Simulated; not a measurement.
Cn, 112 electrons, occupied as [Rn] 5f13 6d10 7s2 7p1 (a chosen configuration; the ground configuration is not known). Method: Dirac Kohn-Sham, PBE, spin-unpolarised, spherical densities, point nucleus; open shells are shared between the two j in proportion to 2j + 1; computed with a radial shooting solver on a logarithmic mesh with Libxc functionals.

Normalised radial functions P(r) = r R(r) (large component), r in bohr:

r	5f7/2	6d3/2	7p3/2
0.001688	0.0000	0.0003	0.0017
0.002794	0.0000	0.0008	0.0040
0.004588	0.0000	0.0025	0.0089
0.007595	0.0002	0.0075	0.0186
0.01247	0.0011	0.0220	0.0339
0.02065	0.0065	0.0612	0.0487
0.0339	0.0323	0.1411	0.0388
0.05568	0.1328	0.2298	-0.0205
0.09216	0.4077	0.1446	-0.0659
0.1513	0.7423	-0.2157	0.0341
0.2505	0.4269	-0.1956	0.0652
0.4114	-0.7917	0.4186	-0.1223
0.681	-1.2995	0.0227	0.0570
1.118	-0.6157	-0.8501	0.1780
1.836	-0.1049	-0.7149	-0.2017
3.04	-0.0049	-0.2291	-0.4875
4.992	0.0000	-0.0298	-0.4156
8.263	0.0000	-0.0010	-0.1842
13.57	0.0000	0.0000	-0.0340

5f7/2: eigenvalue -79.412 eV, 1 radial node at r = 0.304 bohr, <r> = 0.711 bohr, 90 % of the charge inside 1.07 bohr. 6d3/2: eigenvalue -14.811 eV, 3 radial nodes at r = 0.115, 0.294, 0.689 bohr, <r> = 1.58 bohr, 90 % of the charge inside 2.37 bohr. 7p3/2: eigenvalue -1.688 eV, 5 radial nodes at r = 0.0485, 0.135, 0.298, 0.625, 1.47 bohr, <r> = 4.61 bohr, 90 % of the charge inside 7.28 bohr.

The calculation behind this took 0.24 s (wall time) on one thread of Arm Neoverse V2. The host was shared with other jobs.
